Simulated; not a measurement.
All-electron atom: Am4+ in [Rn] 5f5. All-electron calculation, Dirac Kohn-Sham, PBEsol, spin-unpolarised, spherical densities, point nucleus; open shells are shared between the two j in proportion to 2j + 1. Program: a radial shooting solver on a logarithmic mesh with Libxc functionals.

Normalised radial functions P(r) = r R(r) (large component), r in bohr:

```
   r/bohr * 5d3/2, o 6p1/2, + 5f7/2 (the largest magnitude, 1.29, reaches the edge; | marks zero, & curves that meet)
0.0007083                             &
 0.000818                             &
0.0009447                             &
 0.001091                             &
  0.00127                             &
 0.001467                             &
 0.001694                             &
 0.001972                             &o
 0.002278                             &o
  0.00263                             &o
 0.003038                             &o
 0.003536                             &o
 0.004084                             &o
 0.004717                             &o
 0.005491                             &o
 0.006342                             & o
 0.007324                             & o
 0.008458                             & o
 0.009847                             &  o
  0.01137                             &  o
  0.01313                             +* o
  0.01529                             +*  o
  0.01766                             +*  o
  0.02039                             + * o
  0.02355                             + * o
  0.02742                             +  *o
  0.03166                             +  o*
  0.03657                             +  o *
  0.04257                             +o    *
  0.04916                             o+      *
  0.05678                           o |+       *
  0.06557                          o  | +       *
  0.07633                        o    | +        *
  0.08816                        o    |  +       *
   0.1018                        o    |   +    *
   0.1185                         o   |     &
   0.1369                            o| *    +
   0.1581                          *  | o      +
   0.1826                     *       |    o    +
   0.2125                *            |      o  +
   0.2455              *              |       o +
   0.2835              *              |     o  +
     0.33                   *         |o    +
   0.3811                         o*  | +
   0.4402                    o      + |     *
   0.5083                  o   +      |               *
   0.5918                +  o         |                      *
   0.6834            +           o    |                          *
   0.7893          +                  | o                        *
   0.9189        +                    |         o             *
    1.061         +                   |               o *
    1.226          +                  |            *      o
    1.415             +               |       *            o
    1.648                +            |   *             o
    1.903                   +         | *           o
    2.198                      +      |*        o
    2.558                        +    *     o
    2.955                          +  *  o
    3.412                           + * o
    3.941                            +*o
    4.588                             &
    5.298                             &
```

5d3/2: eigenvalue -161.15 eV, 2 radial nodes at r = 0.146, 0.398 bohr, <r> = 0.805 bohr, 90 % of the charge inside 1.17 bohr. 6p1/2: eigenvalue -71.298 eV, 4 radial nodes at r = 0.0495, 0.147, 0.340, 0.763 bohr, <r> = 1.49 bohr, 90 % of the charge inside 2.12 bohr. 5f7/2: eigenvalue -43.776 eV, 1 radial node at r = 0.412 bohr, <r> = 1.20 bohr, 90 % of the charge inside 1.88 bohr.

The calculation behind this took 0.2 s of wall time on one thread (processor not recorded).
